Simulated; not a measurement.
The numbers below are computed, except where a source is named.
All-electron atom: Th0.75+ in [Rn] 5f1.25 6d1 7s1 (fractional occupations, a model configuration). Code: a radial shooting solver on a logarithmic mesh with Libxc functionals. Model: scalar-relativistic Kohn-Sham, r2SCAN, spin-unpolarised, spherical densities, finite nucleus; meta-GGA in the generalised Kohn-Sham scheme; Fermi nuclear charge, rms radius 5.7848 fm.

Unscreened Slater integrals over Kohn-Sham orbitals (hartree).

F0(5f,5f): 0.51983
F2(5f,5f): 0.24437
F4(5f,5f): 0.15505
F6(5f,5f): 0.11226
F0(5f,6d): 0.33917
F2(5f,6d): 0.12367
F4(5f,6d): 0.069981
G1(5f,6d): 0.10100
G3(5f,6d): 0.067826
G5(5f,6d): 0.049020
F0(5f,7s): 0.27042
G3(5f,7s): 0.028342
F0(5f,6p): 0.48417
F2(5f,6p): 0.22848
G2(5f,6p): 0.17825
G4(5f,6p): 0.12611
F0(6d,6d): 0.28043
F2(6d,6d): 0.14441
F4(6d,6d): 0.094634
F0(6d,7s): 0.24120
G2(6d,7s): 0.094852
F0(6d,6p): 0.33802
F2(6d,6p): 0.14984
G1(6d,6p): 0.15510
G3(6d,6p): 0.096729
F0(7s,7s): 0.21984
F0(7s,6p): 0.26915
G1(7s,6p): 0.025747
F0(6p,6p): 0.46850
F2(6p,6p): 0.25582

Derived for the open shells (J is the average intra-shell exchange parameter used in DFT+U). 5f: F4/F2 = 0.634, F6/F2 = 0.459, J = (286 F2 + 195 F4 + 250 F6)/6435 = 0.01992 hartree. 6d: Racah B = F2/49 - 5 F4/441 = 0.001874 hartree, C = 35 F4/441 = 0.007511 hartree, C/B = 4.01, F4/F2 = 0.655, J = (F2 + F4)/14 = 0.01707 hartree.

Timing: the calculation behind this took 0.24 s of wall time on one thread (processor not recorded).
